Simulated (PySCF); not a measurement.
**Relativistic effects on the NMR shieldings of (H2In-mu-OMe)2**

Bonds: In1-O4, In1-O9, O4-C5, O4-In6, In6-O9, O9-C10. In1 carries H2, H3; C5 carries H11, H12, H13; In6 carries H7, H8; C10 carries H14, H15, H16.

Calculated values (PySCF 2.14 with density-fitted X2C routines): GIAO shieldings, PBE0/pcSseg-1 (x2c-TZVPall-2c with s functions decontracted on In), gas phase, Gaussian nuclear model, PBE0-D3(BJ)/def2-SVP geometry.

Equivalent atoms are averaged.

Isotropic shieldings, SFX2C-1e:
| atoms | σ (ppm) |
| --- | --- |
| In1/In6 | 3018 |
| O4/O9 | 324.1 |
| C5/C10 | 126.8 |
| H2/H3/H7/H8 | 26.00 |
| H11/H12/H13/H14/H15/H16 | 27.52 |

Task: Give the shieldings of the two-component calculation and the changes.

Result: 
| atoms | place against the nearest atom past Zn | spin change | σ, full (ppm) |
| --- | --- | --- | --- |
| In1/In6 | itself | +793 | 3812 |
| O4/O9 | bonded | +4.0 | 328.1 |
| C5/C10 | 2 bonds away | +0.5 | 127.3 |
| H2/H3/H7/H8 | bonded | -2.97 | 23.03 |
| H11/H12/H13/H14/H15/H16 | 3 bonds away | -0.02 | 27.50 |

Spin change: spin–orbit X2C less spin-free X2C; at a heavy nucleus it also holds the spin-dependent field terms, which shield all compounds of the element alike (a few ppm at F already). Among H and C the largest spin change is at H2/H3/H7/H8 (bonded): deshielded by 2.97 ppm, so its chemical shift rises against a spin-free estimate.

Task: How much does spin–orbit coupling lower the total energy, and what happens to the HOMO–LUMO gap?

Result: With screened-nuclear spin–orbit coupling the energy falls by 39.4 eV, nearly all of it in the cores of the heavy atoms; the gap goes from 6.95 to 6.94 eV.

Of two timed runs behind this (inputs of 16 atoms), the shorter took 2.7 min of wall time and the longer 8.9 min, on one thread of Arm Neoverse V1. The hosts were shared, so the times are rough.
